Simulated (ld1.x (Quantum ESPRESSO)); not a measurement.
# Building the PAW potential for La (PW91, fully relativistic).

```
Element                 : La (Z = 57)
Generator               : ld1.x (Quantum ESPRESSO) 7.5
Type                    : PAW
Functional              : PW91
Relativity              : fully relativistic
Frozen core             : [Kr] 4d10 5s2
Valence charge          : 9
Reference configuration : 4f0 5p6 5d1 6s1.75 6p0.25
Partial waves           : 6s (bound): rcut 2.40, rcutus 3.00 bohr; 6s channel at 3.75 Ry: rcut 2.40, rcutus 3.00 bohr; 5p (bound): rcut 2.35, rcutus 3.05 bohr; 6p (bound): rcut 2.35, rcutus 3.05 bohr; 5d (bound): rcut 2.25, rcutus 2.65 bohr; 5d channel at 3.45 Ry: rcut 2.25, rcutus 2.65 bohr; 4f (bound, empty): rcut 0.90, rcutus 1.05 bohr; 4f channel at 0.05 Ry: rcut 0.90, rcutus 1.05 bohr
Local potential         : all-electron potential smoothed inside 0.85 bohr (lloc = -1)
Core correction         : Bessel-smoothed model core inside 0.85 bohr
Augmentation charge     : GAUSS, radius 0.75 bohr
```

Open shells are filled in proportion to 2j + 1 (rel_dist='average').

All-electron outer shells of the reference configuration (PW91, scalar-relativistic, ld1.x):

```tsv
shell	level (eV)	outermost node (bohr)	outermost maximum (bohr)
4d	-104.19	0.32	0.68
5s	-39.27	0.77	1.41
5p	-22.72	0.83	1.58
4f	-4.70	–	0.75
6s	-3.88	1.86	3.79
5d	-3.35	0.95	2.21
6p	-1.51	2.20	4.93
```

(1) Does this generation succeed?

## Answers

(1) No. ld1.x (Quantum ESPRESSO) 7.5 stopped with "new_paw_hamiltonian: negative rho": the pseudo-density turned negative during the self-consistent test, most likely because a state had been found with a wrong node count and its wave set to zero before. Before that it printed "Warning: n=1, l=0 expected 0 nodes, found 1".

Time and hardware: the calculation behind this lasted 1.4 s of wall time on one thread (processor not recorded).
